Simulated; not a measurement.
Results of a calculation; reference values are marked as such.
Valence configurations of Pu+ (all share [Rn]). Code: a radial shooting solver on a logarithmic mesh with Libxc functionals. Model: non-relativistic Kohn-Sham, BLYP, spin-polarised, spherical densities, point nucleus; open shells are filled with parallel spins first (spin-orbit coupling, left out, can overturn this in heavy ions); relativity is left out, which matters for an element this heavy. Energies are relative to 5f6 7s1; eigenvalues in eV for spin up.

valence          E (eV)  moment (Bohr magnetons)    e(5f)    e(6d)   e(7p)   e(7s)
5f6 7s1           0.000                        7  -14.812        -       -  -7.804
5f6 7s0.5 7p0.5   1.261                        7  -15.283        -  -5.532  -8.056
5f5 7s1 7p1      12.457                        7  -22.212        -  -6.743  -9.715
5f5 6d1 7s1       8.135                        7  -18.974   -9.401       -  -8.314
5f5 6d2           7.307                        7  -16.683   -7.882       -       -
5f4 6d2 7s1      19.183                        7  -23.170  -10.632       -  -8.713
5f4 6d3          17.565                        7  -20.742   -9.009       -       -
5f6 7p1           2.524                        7  -15.746        -  -5.766       -
5f5.5 7s1 7p0.5   5.485                        7  -18.487        -  -6.050  -8.795
5f6 6d1          -0.079                        7  -12.670   -6.675       -       -

NIST lists [Rn] 5f6 7s1 as the ground configuration; this level of theory puts 5f6 6d1 lower, by 0.079 eV. The energies are those of spherical high-spin densities, not of single terms. Relativity is left out, which favours d and f over s occupation in heavy atoms.

Timing: 10 timed runs behind this took 0.25 to 0.28 s of wall time each (median 0.26 s), on one thread (processor not recorded).
